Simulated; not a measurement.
Input (PBE0/STO-3G):

Input:
```yaml
crystal:
  periodic: [false, false, false]
  atoms:
    - {symbol: C, position_ang: [-0.41242515, 1.13172067, 0.09549684]}
    - {symbol: C, position_ang: [-1.17432082, -0.26707102, -0.02010710]}
    - {symbol: C, position_ang: [0.23743747, -0.10853685, -0.10731364]}
    - {symbol: O, position_ang: [1.36600834, -0.64794088, 0.00404908]}
    - {symbol: H, position_ang: [-0.24098977, 1.64340885, 1.03950987]}
    - {symbol: H, position_ang: [-0.60514458, 1.78075226, -0.75351799]}
    - {symbol: H, position_ang: [-1.76007099, -0.34683833, -0.93084648]}
    - {symbol: H, position_ang: [-1.57583831, -0.80209227, 0.83718457]}
    - {symbol: H, position_ang: [1.34982802, -1.62838038, -0.03317929]}
basis:
  gaussian:
    orbitals: STO-3G
hamiltonian:
  xc: {name: PBE0}
total_charge: 1
```

Output:

```
WARN dft: RAYON_NUM_THREADS=4 ignored (pool sized by the plan → 4); use --threads N
Functional definition: PBE0
integrals: 0.01 GiB planned
348 factors; integrals over basis functions are off by at most 5.0e-5 eV
mean field: 0.09 GiB planned
mean field evaluation 1: about -5157.5382 eV, gradient 1.8e1 eV
mean field evaluation 2: about -5157.1976 eV, gradient 2.2e1 eV
mean field evaluation 4: about -5158.4420 eV, gradient 1.0e0 eV
mean field evaluation 8: about -5158.3849 eV, gradient 1.2e-2 eV
mean field -5158.38492562 eV, -189.5671495377 hartree, gradient 4.9e-5 eV, S^2 0.000000; 0 other end points of the search recorded, 0 dependent functions left out
reference -5158.38494337 eV, -189.5671501900 hartree; 15, 15 occupied and 10, 10 virtual orbitals, 348 factors
Total energy: -5158.38494337 eV, -189.5671501900 hartree
```
